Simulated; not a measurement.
Cm91+, configuration [He] 2s2 2p1. All-electron calculation, scalar-relativistic Kohn-Sham, r2SCAN, spin-polarised, spherical densities, finite nucleus; open shells are filled with parallel spins first (spin-orbit coupling, left out, can overturn this in heavy ions); meta-GGA in the generalised Kohn-Sham scheme; Fermi nuclear charge, rms radius 5.8153 fm. Program: a radial shooting solver on a logarithmic mesh with Libxc functionals.

Normalised radial functions P(r) = r R(r), r in bohr:

| r | 1s up | 2p up | 2p down |
|---|---|---|---|
| 0.001217 | 3.8353 | 0.0666 | 0.0666 |
| 0.001663 | 4.5988 | 0.1090 | 0.1089 |
| 0.00229 | 5.4485 | 0.1799 | 0.1797 |
| 0.003129 | 6.2886 | 0.2916 | 0.2913 |
| 0.004309 | 7.0649 | 0.4741 | 0.4737 |
| 0.005886 | 7.5973 | 0.7504 | 0.7497 |
| 0.008106 | 7.7286 | 1.1748 | 1.1736 |
| 0.01116 | 7.2594 | 1.7768 | 1.7750 |
| 0.01525 | 6.1470 | 2.5351 | 2.5323 |
| 0.021 | 4.4698 | 3.4052 | 3.4006 |
| 0.02869 | 2.6889 | 4.1286 | 4.1235 |
| 0.03951 | 1.2101 | 4.3914 | 4.3878 |
| 0.05398 | 0.3836 | 3.8838 | 3.8844 |
| 0.07434 | 0.0701 | 2.6423 | 2.6467 |
| 0.1024 | 0.0062 | 1.2523 | 1.2570 |
| 0.1399 | 0.0002 | 0.3749 | 0.3770 |
| 0.1926 | 0.0000 | 0.0555 | 0.0560 |
| 0.2631 | 0.0000 | 0.0035 | 0.0036 |
| 0.3624 | 0.0000 | 0.0001 | 0.0001 |

1s up: eigenvalue -141377 eV, 0 radial nodes, <r> = 0.0128 bohr, 90 % of the charge inside 0.0237 bohr. 2p up: eigenvalue -31191 eV, 0 radial nodes, <r> = 0.0486 bohr, 90 % of the charge inside 0.0791 bohr. 2p down (empty): eigenvalue -31107 eV, 0 radial nodes, <r> = 0.0486 bohr, 90 % of the charge inside 0.0792 bohr.

Run time: the run behind this took 0.1 s (wall time) on one thread (processor not recorded).
